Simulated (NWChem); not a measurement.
```csv
,SMILES,formula,geometry optimised at
A,Cl[Si]I,"SiICl, singlet",PBE0/def2-SVP
B,C/C=C\C,C4H8,B3LYP/6-31G* (spherical d)
C,[PH3]->[AuH],AuPH4,PBE0/def2-SVP
D,[SiH2]1O[Si@@H](C1)O,CH6O2Si2,B3LYP/6-31G* (spherical d)
```

Q: Rank by dipole moment, lowest first, as NWChem gives it at B3PW91/def2-SVP; def2 core potentials past Kr. Flexible species stand in one conformer each, which need not be the lowest.

A: B (0.25 D), A (0.91 D), D (2.05 D), C (5.13 D)
